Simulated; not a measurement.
Reactions of C2H7GaSi (`[SiH3][CH]1[CH2][GaH]1`).

Calculated with an electronic-structure code (gas phase, PBE0-D4/def2-TZVP geometries, no zero-point term in ΔE). CBS: MP2 limit from def2 TZ/QZ plus the TZ coupled-cluster correction, frozen cores. This one scheme is used for every species. Functionals use def2-TZVPP. Elements past krypton have def2 core potentials. For Ga, Ge, Se, Sn outer-core shells are correlated without core-valence functions, which leaves a few kJ/mol of doubt a bond. Scalar relativity is left out up to krypton. One conformer a species, not always the lowest.

```json
{"reaction": "`[SiH3][CH]1[CH2][GaH]1` + CH₃NH₂ → `CN[SiH3]` + `[CH2]1[CH2][GaH]1`", "CCSD(T)/CBS(def2) (kcal/mol)": "?"}
{"reaction": "`[SiH3][CH]1[CH2][GaH]1` + `N=CCl` → `[SiH3]/N=C/Cl` + `[CH2]1[CH2][GaH]1`", "CCSD(T)/CBS(def2) (kcal/mol)": "3.6"}
{"reaction": "`[SiH3][CH]1[CH2][GaH]1` + `N#CO` → `N#CO[SiH3]` + `[CH2]1[CH2][GaH]1`", "CCSD(T)/CBS(def2) (kcal/mol)": "-7.5"}
{"reaction": "`[SiH3][CH]1[CH2][GaH]1` + `C#C[SeH]` → `C#C[Se][SiH3]` + `[CH2]1[CH2][GaH]1`", "CCSD(T)/CBS(def2) (kcal/mol)": "?"}
{"reaction": "`[SiH3][CH]1[CH2][GaH]1` + `C[SiH](O)S` → `O[SiH]([SiH3])S` + `C[CH]1[CH2][GaH]1`", "CCSD(T)/CBS(def2) (kcal/mol)": "28.4"}
{"reaction": "`[SiH3][CH]1[CH2][GaH]1` + `C[O][Al]([OH])[F]` → `[OH][Al]([F])[O][SiH3]` + `C[CH]1[CH2][GaH]1`", "CCSD(T)/CBS(def2) (kcal/mol)": "?"}
{"reaction": "`[SiH3][CH]1[CH2][GaH]1` + `[CH3][Ge][OH]` → `[CH3][Ge][O][SiH3]` + `[CH2]1[CH2][GaH]1`", "CCSD(T)/CBS(def2) (kcal/mol)": "-9.2"}
{"reaction": "`[SiH3][CH]1[CH2][GaH]1` + CH₄ → `C[CH]1[CH2][GaH]1` + SiH₄", "CCSD(T)/CBS(def2) (kcal/mol)": "25.7"}
{"reaction": "`[SiH3][CH]1[CH2][GaH]1` + `[CH3][SnH3]` → `[CH3][SnH2][SiH3]` + `[CH2]1[CH2][GaH]1`", "CCSD(T)/CBS(def2) (kcal/mol)": "7.0"}
```

Task: Fill in the missing values. (Best estimate.)

Result: Computed: `[SiH3][CH]1[CH2][GaH]1` + CH₃NH₂ → `CN[SiH3]` + `[CH2]1[CH2][GaH]1`: +3.9 kcal/mol; `[SiH3][CH]1[CH2][GaH]1` + `C#C[SeH]` → `C#C[Se][SiH3]` + `[CH2]1[CH2][GaH]1`: -1.2 kcal/mol; `[SiH3][CH]1[CH2][GaH]1` + `C[O][Al]([OH])[F]` → `[OH][Al]([F])[O][SiH3]` + `C[CH]1[CH2][GaH]1`: -26.2 kcal/mol.

Largest T1 diagnostic: 0.017, for `[SiH3][CH]1[CH2][GaH]1`.

Wall times of runs on species here (4 to 11 atoms): PBE0-D4/def2-TZVPP single point (21 runs), 0.25 to 6.5 s each on 2 to 4 threads; PBE0-D4/def2-TZVP relaxation (21 runs), 0.85 to 70 s each on 2 to 4 threads; CCSD(T)/def2-TZVPP single point (21 runs), 0.55 s to 4.3 min each on 2 to 4 threads, plus one NVIDIA H100 GPU for 3 of the runs; PBE0-D4/def2-TZVP vibrational analysis (19 runs), 1.7 s to 7.9 min each on 2 to 4 threads. They ran on various AMD EPYC and Arm Neoverse processors (where recorded). Some hosts and some GPUs were shared with other jobs. The program was a development build.
